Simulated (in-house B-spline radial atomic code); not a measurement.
Orbital energies and mean radii along the 54-electron series, configuration 1s2 2s2 2p6 3s2 3p6 3d10 4s2 4p6 4d10 4f5/2(6) 4f7/2(2). The effective charge is n√(-2ε), a non-relativistic measure. Computed with a B-spline radial code for spherical atoms: Dirac-Hartree-Fock, jj configuration that fills j = l - 1/2 first, finite nuclei.

For ions that NIST doesn't list, the configuration is carried over from the isoelectronic series.

```
  ion    Z  energy of 4f7/2 (Eh)  mean radius of 4f7/2 (bohr)  energy of 4p1/2 (Eh)  mean radius of 4p1/2 (bohr)  effective charge of 4f7/2
Mt55+  109               -120.29                      0.24321               -181.26                      0.22928                     62.044
Ds56+  110                     ?                            ?                     ?                            ?                          ?
Rg57+  111               -128.32                      0.23662               -193.82                      0.22169                     64.081
Cn58+  112               -132.43                      0.23346               -200.34                      0.21799                     65.098
Fl60+  114               -140.83                      0.22741               -213.88                      0.21077                     67.131
Mc61+  115               -145.12                       0.2245               -220.91                      0.20724                     68.146
Lv62+  116                     ?                            ?                     ?                            ?                          ?
Ts63+  117               -153.89                       0.2189               -235.53                      0.20033                     70.174
Og64+  118               -158.36                      0.21621               -243.14                      0.19694                     71.187
```

Fill in the row of Ds56+.

energy of 4f7/2 (Eh): -124.28; mean radius of 4f7/2 (bohr): 0.23987; energy of 4p1/2 (Eh): -187.46; mean radius of 4p1/2 (bohr): 0.22545; effective charge of 4f7/2: 63.063.

Fill in the row of Lv62+.

energy of 4f7/2 (Eh): -149.47; mean radius of 4f7/2 (bohr): 0.22166; energy of 4p1/2 (Eh): -228.13; mean radius of 4p1/2 (bohr): 0.20376; effective charge of 4f7/2: 69.16.

How does the screening of 4f7/2 change?

Z less the effective charge goes from 46.96 at Z = 109 to 46.81 at Z = 118.

Run times: 9 timed runs behind this needed 0.49 to 1.1 s of wall time each (median 0.69 s), on one thread (processor not recorded).
